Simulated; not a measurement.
Total energies of SnCl(OMe)3 (C3H9ClO3Sn) from the program at PBE-D4/def2-SVP, gas phase (1 Eh = 27.2114 eV = 2625.5 kJ/mol). The reference geometry is relaxed at PBE0-D4/def2-SVP.

```json
{"state": "charge 0 singlet", "geometry": "reference", "energy (Eh)": "-1018.95325"}
{"state": "charge -1 doublet", "geometry": "reference", "energy (Eh)": "-1018.96029"}
{"state": "free Sn atom (triplet)", "geometry": "–", "energy (Eh)": "-214.24400"}
{"state": "free Cl atom (doublet)", "geometry": "–", "energy (Eh)": "-459.79702"}
{"state": "free O atom (triplet)", "geometry": "–", "energy (Eh)": "-74.91467"}
{"state": "free C atom (triplet)", "geometry": "–", "energy (Eh)": "-37.75124"}
{"state": "free H atom (doublet)", "geometry": "–", "energy (Eh)": "-0.49863"}
```

In the def2 sets Sn takes a core potential; there is no spin–orbit coupling.

Q: Work out the vertical electron affinity, to the doublet.

A: E(charge 0 singlet) − E(charge -1 doublet) = -1018.95325 − (-1018.96029) = 0.00704 Eh = 0.19 eV. The basis lacks diffuse functions, which makes affinities too small.

Q: What is the binding energy per atom against free atoms?

A: Atoms: 1 × (-214.24400) + 1 × (-459.79702) + 3 × (-74.91467) + 3 × (-37.75124) + 9 × (-0.49863) = -1016.52642 Eh. Binding: -1016.52642 − (-1018.95325) = 2.42683 Eh = 66.04 eV, or 3.88 eV for each of 17 atoms (no zero-point energy, no counterpoise term).

At PBE-D4/def2-SVP the highest occupied level of the charge -1 doublet lies above zero (up to 2.49 eV). By energy differences its removal costs 0.19 eV (vertical, to the charge 0 singlet, at PBE-D4/def2-SVP); self-interaction error and the lack of diffuse functions both raise the level.

Run times: of two timed runs behind this (PBE-D4/def2-SVP single point; inputs of 17 atoms), the shorter needed 3.7 s of wall time and the longer 6.5 s, on 4 threads of Intel Xeon at 2.5 GHz. Launch command: `dft run in.yaml --threads 4 --pin off --events-out ev --progress --plain --max-ram 4787MiB`. The hosts were shared, and the program was a development build.
